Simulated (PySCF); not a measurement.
CF₂I (SMILES F[C](F)I), doublet, geometry from GFN2-xTB (core potentials on I).

Input for PySCF:
```python
from pyscf import gto, scf

mol = gto.Mole()
mol.atom = '''
    F    -1.94047091   -1.04246775   -0.07111409
    C    -1.27115926    0.02973402    0.32225778
    F    -1.89743270    1.11662875   -0.10056321
    I     0.79562430   -0.01595949   -0.00732926
'''
mol.basis = 'def2-sv(p)'
mol.ecp = {'I': 'def2-sv(p)'}
mol.spin = 1
mol.verbose = 4
mol.build()

mf = scf.UHF(mol)
mf.kernel()
```

### Question
Estimate the number of basis functions that HF/def2-SV(P) (PySCF) returns for this input.

### Answer
68

### Question
Predict the dipole moment from HF/def2-SV(P).

### Answer
1.24 D

### Question
Estimate the total energy that HF/def2-SV(P) returns for this input.

### Answer
-533.1324 Eh

### Question
What is the computed <S^2> (HF/def2-SV(P))?

### Answer
0.763

### Question
Predict the HOMO energy from HF/def2-SV(P).

### Answer
-10.36 eV

### Question
Estimate the Mulliken (on the basis functions themselves) charges in atom order that HF/def2-SV(P) returns for this input.

### Answer
F1 -0.27, C2 0.47, F3 -0.27, I4 0.07

These values belong to the state on which the SCF converged, which isn't shown to be the lowest.
